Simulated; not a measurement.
Po LXXIX, configuration [He] 2s2 2p1 6f1 (not the ground configuration). Method: Dirac Kohn-Sham, PBE, spin-unpolarised, spherical densities, finite nucleus; open shells fill j = l - 1/2 first; Fermi nuclear charge, rms radius 5.5628 fm; computed with a radial shooting solver on a logarithmic mesh with Libxc functionals.

Radial electron density D(r) = 4 pi r^2 rho(r):

r (bohr),D(r) (e/bohr)
0.002422,44.10
0.003129,58.61
0.004042,75.18
0.005221,92.09
0.006744,106.3
0.008711,113.7
0.01125,110.5
0.01454,95.55
0.01878,73.48
0.02426,54.01
0.03133,46.06
0.04015,48.63
0.05186,50.11
0.067,39.65
0.08654,21.20
0.1118,7.319
0.1444,2.029
0.1865,0.4343
0.241,0.1216
0.3113,1.268
0.4021,0.3810
0.5152,0.8141
0.6656,2.687
0.8597,0.8602
1.111,0.04192
1.435,0.0002409

D(r) has 4 maxima, at r = 0.00921, 0.0479, 0.327, 0.650 bohr, and minima at 0.0324, 0.222, 0.446 bohr, inside which lie 2.33, 5.08, 5.23 electrons.

The run behind this took 0.03 s of wall time on one thread (processor not recorded).
